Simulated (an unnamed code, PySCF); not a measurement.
In(Cl)(OH)2(OH2) (ClH4InO3), SMILES O.[OH][In]([OH])[Cl] (of its parts, which are bonded in the computed structure), neutral, multiplicity 1.

Geometry: PBE0-D3(BJ)/def2-SVP. A frequency run showed that this geometry is not a minimum. The structure was generated by enumeration; whether it is a known compound was not checked. The def2 effective core potentials stand for the cores of In; spin–orbit coupling is left out. The values are those of a single conformer.

Vertical ionisation energy (IE) and electron affinity (EA) in eV. Rows of orbital energies are one-electron estimates. Where ΔSCF, EOM or ADC give a negative EA the extra electron is unbound and the value depends on the basis.

| level | IE | EA |
|---|---|---|
| −ε(HOMO), −ε(LUMO), PBE0/def2-TZVP (PySCF) | 8.59 | 1.76 |
| −ε(HOMO), −ε(LUMO), PBE/def2-TZVP (PySCF) | [?] | [?] |
| ΔSCF, CAM-B3LYP/def2-SVPD (unnamed code), final states of multiplicity 2 and 2 | 11.11 | 0.46 |
| ΔSCF, PBE/def2-SVPD (unnamed code), final states of multiplicity 2 and 2 | 10.04 | 0.63 |

Q: What belongs in the gaps? (Estimate from the structure and the level; the computed values follow.)

A: 
- −ε(HOMO), −ε(LUMO), PBE/def2-TZVP (PySCF), IE: 6.88
- −ε(HOMO), −ε(LUMO), PBE/def2-TZVP (PySCF), EA: 2.65

Q: What vertical singlet–triplet gap does ΔSCF give with CAM-B3LYP/def2-SVPD (unnamed code) and with PBE/def2-SVPD (unnamed code)? (An estimate is asked for; the answer gives what the named calculation found.)

A: 5.39 and 4.32 eV (triplet above singlet where positive).
